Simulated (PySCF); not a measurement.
Order these species by their calculated properties.

All species are isolated and taken at one optimised geometry, non-relativistic unless stated. Electronic properties by PySCF.

Dipoles, sizes and rotational constants follow the conformer. The torsions of the flexible species, by atom-mapped SMILES:
- `[CH2:1]=[CH:2][c:3]1[cH:4][n:5][c:6]([CH2:7][CH2:8][SiH3:9])[o:10]1`: C1–C2–C3–C4 178°, N5–C6–C7–C8 -118°, C6–C7–C8–Si9 -58°
- `[CH2:1]=[CH:2][Si@@H:3]([C:4](=[CH2:5])[O:6][SiH3:7])[CH:8]([F:9])[F:10]`: C1–C2–Si3–C4 -44°, C2–Si3–C4–C5 -114°, Si3–C4–O6–Si7 -179°, C2–Si3–C8–F9 178°
- `[CH:1]#[C:2][Si@:3]1([CH3:4])[CH2:5][C@@H:6]([CH2:7][C:8]#[N:9])[CH2:10]1`: C5–C6–C7–C8 57°
- `[F:1][C:2]([F:3])([F:4])[CH2:5][CH:6]=[C:7]1[CH:8]=[CH:9][CH:10]=[CH:11]1`: F1–C2–C5–C6 61°, C2–C5–C6–C7 -120°
- `[CH2:1]=[C:2]([C:3]#[C:4][SiH2:5][CH3:6])[NH:7][C:8]([CH3:9])=[O:10]`: C1–C2–N7–C8 0°, C2–N7–C8–C9 180°
- `[F:1][CH2:2][c:3]1[cH:4][cH:5][c:6]([CH:7]([F:8])[F:9])[cH:10][cH:11]1`: F1–C2–C3–C4 173°, C5–C6–C7–F8 29°
- `[cH:1]1[cH:2][c:3]([CH:4]2[CH2:5][SiH2:6][CH2:7]2)[cH:8][cH:9][n:10]1`: C2–C3–C4–C5 -56°

The conformers of `CC(=O)O[SiH2]O[C@@H](C)CF` aren't listed.

(1) Rank by HOMO–LUMO gap, highest first (PBE0/pcSseg-1 at GFN2-xTB geometries).
A. `C#C[Si@]1(C)C[C@@H](CC#N)C1`
B. `C/N=C/C#CC1=C[SiH2][C@H]1C`
C. `C(c1ncc(o1)C=C)C[SiH3]`
D. `C=C(C#C[SiH2]C)NC(C)=O`
E. `FC(F)(F)CC=C1C=CC=C1`
F. `C=C[Si@@H](C(=C)O[SiH3])C(F)F`
G. `CC(=O)O[SiH2]O[C@@H](C)CF`

(2) Rank by HOMO energy, lowest first (PBE0/pcSseg-1 at GFN2-xTB geometries).
A. `FC(F)(F)CC=C1C=CC=C1`
B. `[C@@H](CF)(C)O[SiH2]OC(=O)C`
C. `c1cc(ccc1CF)C(F)F`
D. `C#C[Si@]1(C)C[C@@H](CC#N)C1`
E. `C=C[Si@@H](C(=C)O[SiH3])C(F)F`
F. `C/N=C/C#CC1=C[SiH2][C@H]1C`

(3) By how much do the two ends of that ranking differ?

(4) Rank by dipole moment, lowest first (PBE0/pcSseg-1 at GFN2-xTB geometries).
A. `FC(F)(F)CC=C1C=CC=C1`
B. `C/N=C/C#CC1=C[SiH2][C@H]1C`
C. `C=Cc1cnc(CC[SiH3])o1`
D. `FCC1=CC=C(C(F)F)C=C1`
E. `c1cc(C2C[SiH2]C2)ccn1`
F. `C#C[Si@]1(C)C[C@@H](CC#N)C1`
G. `C=C[Si@@H](C(=C)O[SiH3])C(F)F`

(5) Rank by smallest rotational constant, lowest first (GFN2-xTB).
A. `n1[n-]ccc1`
B. `C=Cc1cnc(CC[SiH3])o1`
C. `C=C[Si@@H](C(=C)O[SiH3])C(F)F`
D. `C/N=C/C#CC1=C[SiH2][C@H]1C`
E. `FCc1ccc(C(F)F)cc1`

Answers

(1) G (8.26 eV), A (7.66 eV), F (6.45 eV), D (5.63 eV), C (5.33 eV), B (4.95 eV), E (4.42 eV).

(2) B (-7.99 eV), D (-7.80 eV), C (-7.57 eV), E (-7.32 eV), F (-6.86 eV), A (-6.60 eV).

(3) By 1.39 eV, between `FC(F)(F)CC=C1C=CC=C1` and `CC(=O)O[SiH2]O[C@@H](C)CF`.

(4) C (0.75 D), B (0.98 D), A (1.88 D), D (2.27 D), E (2.80 D), G (3.20 D), F (3.40 D).

(5) D (0.365 GHz), E (0.453 GHz), C (0.548 GHz), B (0.625 GHz), A (5.022 GHz).

Timing: 10 timed runs behind this (PBE0/pcSseg-1 NMR shielding; inputs of 8 to 21 atoms) took 7.7 s to 2.8 min of wall time each (median 81 s), on one thread of various Arm Neoverse and Intel Xeon processors (where recorded). Some hosts were shared with other jobs.
